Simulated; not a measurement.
I2In, charge +3, singlet, at a GFN2-xTB geometry of the parent state (such geometries of metal compounds can be far from the true shape) (a state made from the parent by changing its charge) (core potentials on I, In); the program with PBE/def2-SVP.

The program was given this input:
Input:
```yaml
crystal:
  periodic: [false, false, false]
  atoms:
    - {symbol: In, position_ang: [0.00000000, 0.00000000, 0.00000000]}
    - {symbol: I, position_ang: [-0.00000000, -0.00000000, -2.71854578]}
    - {symbol: I, position_ang: [0.00000000, 0.00000000, 2.71854578]}
basis:
  gaussian:
    orbitals: def2-SVP
hamiltonian:
  xc: pbe
total_charge: 3
```

### Question
Write the output that the program gives for this input, abridged.

### Answer

```
Functional definition: PBE
948 factors; their error is unknown
mean field evaluation 1: about -21331.7012 eV, gradient 3.3e1 eV
mean field evaluation 2: about -21321.9229 eV, gradient 6.1e1 eV
mean field evaluation 4: about -21334.9517 eV, gradient 9.7e0 eV
mean field evaluation 8: about -21334.3974 eV, gradient 1.4e1 eV
mean field evaluation 16: about -21335.3695 eV, gradient 1.4e-4 eV
mean field evaluation 32: about -21329.4403 eV, gradient 1.2e1 eV
mean field evaluation 64: about -21335.1701 eV, gradient 4.0e0 eV
mean field -21335.36947287 eV, -784.0603664950 hartree, gradient 5.7e-6 eV, S^2 0.000000; 7 other end points of the search recorded, 0 dependent functions left out
reference -21335.36950871 eV, -784.0603678121 hartree; 34, 34 occupied and 44, 44 virtual orbitals, 948 factors
Total energy: -21335.36950871 eV, -784.0603678121 hartree
```
